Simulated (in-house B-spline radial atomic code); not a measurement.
## Removing one electron from At XXII (At21+)

Closed shell [Kr] 4d10 4f14 5s2 (5p1/2)2. Computed with an all-electron radial atomic-structure program (B-spline basis): Koopmans values of Dirac-Hartree-Fock plus a diagonal self-energy, in second order or with its direct term screened (direct RPA, with the hole-particle interaction, or full time-dependent Hartree-Fock), linearised in energy; no-pair Dirac-Coulomb Hamiltonian, finite nucleus. Shifts add to the Koopmans value (the ΔSCF shift is orbital relaxation alone); the final value takes TDHF screening with Breit and QED.

The shells are closed in jj coupling only; the real ground state mixes other jj configurations.

Command:
```bash
python run_mb.py task.json out
```
Settings (nuclear radius in fm, box in bohr, cutoff in hartree; a minus after a letter marks j = l - 1/2):
```
basis_form          2
Z                   85
core_configuration  [Kr] 4d10 4f14 5s2 5p-2
rms_radius          5.53912
mass_number         210
speed_of_light      137.036
box_radius          4.524
lmax                7
intervals           58
virtual_cutoff      28900.0
```

Run time, properties included: 2.2 min on 1 thread of Arm Neoverse N1, on a shared host.

Energies in eV:

| subshell | Koopmans | ΔSCF shift | second order | direct RPA | hole-particle | TDHF | Breit + QED | final |
| --- | --- | --- | --- | --- | --- | --- | --- | --- |
| 5p1/2 | 587.10 | -0.516 | ? | ? | ? | ? | ? | ? |

(1) What does the self-energy do to 5p1/2?

Answers

(1) It shifts the removal energy by 1.504 eV in second order, 1.405 with direct RPA, 1.454 with the hole-particle term and 1.494 with TDHF screening (quasi-particle weight 0.991); Breit and QED add -0.908 eV. The final value is 587.69 eV, against 600 ± 30 eV (NIST, tabulated theory).
